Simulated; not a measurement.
Consider the hydrogenolysis of a C–B bond: `OBCOB(F)F` + H₂ → `COB(F)F` + `BO`.

Calculated with an electronic-structure code (gas phase, PBE0-D4/def2-TZVP geometries, no zero-point term in ΔE). CBS: MP2 limit from def2 TZ/QZ plus the TZ coupled-cluster correction, frozen cores. This one scheme is used for every species. Functionals use def2-TZVPP. One conformer a species, not always the lowest.

(1) Is it downhill or uphill in electronic energy at CCSD(T)/CBS, and by how much? (Estimate.)

(2) What do these levels give: LDA (SPW92), PBE0-D4, r2SCANh-D4, r2SCAN0-D4, BHLYP-D4, CAM-B3LYP-D4, ωB97X-V, LC-ωPBE, CCSD(T)/def2-SVP, SCS-MP2/def2-TZVPP, SCS-MP2/def2-QZVPP, MP2/CBS(def2)? (Estimate.)

Largest T1 diagnostic among the species: 0.014.

Answers

(1) The program gave: Downhill: ΔE = -4.8 kJ/mol.

(2) The calculation gave: LDA (SPW92) 9.4, PBE0-D4 -3.9, r2SCANh-D4 -1.0, r2SCAN0-D4 -3.3, BHLYP-D4 -11.2, CAM-B3LYP-D4 -6.7, ωB97X-V -5.8, LC-ωPBE -8.4, CCSD(T)/def2-SVP -8.2, SCS-MP2/def2-TZVPP -11.0, SCS-MP2/def2-QZVPP -9.9, MP2/CBS(def2) -2.5 kJ/mol.

From r2SCAN to r2SCAN0 (25 % exact exchange), in def2-TZVPP and without D4, ΔE moves by −4.0 kJ/mol. Leaving LDA and LC-ωPBE aside and taking each functional with its dispersion term where it has one, the values, not all of them listed here, spread over 14.0 kJ/mol, from BHLYP-D4 to revPBE-D4. LDA lies +14.4 kJ/mol from PBE without D4. The D4 term adds +8.3 kJ/mol with B3LYP and +4.6 kJ/mol with PBE0; it sums over pairs of atoms, weighted by their polarisabilities, and B3LYP, whose exchange is more repulsive, gets the larger term.

B3LYP here is the variant with VWN-RPA as its local correlation; programs differ in this.

Wall-clock times of runs on species here (2 to 11 atoms): revPBE-D4/def2-TZVPP single point (4 runs), 0.1 to 2.5 s each; B3LYP-D4/def2-TZVPP single point (4 runs), 0.1 to 6.5 s each; wB97X-V/def2-TZVPP single point (4 runs), 0.15 to 10 s each; PBE0-D4/def2-TZVP vibrational analysis (4 runs), 0.15 s to 3.7 min each. They ran on 2 to 4 threads of Arm Neoverse V1 (where recorded). Some hosts were shared, so the times are rough. The program was a development build.
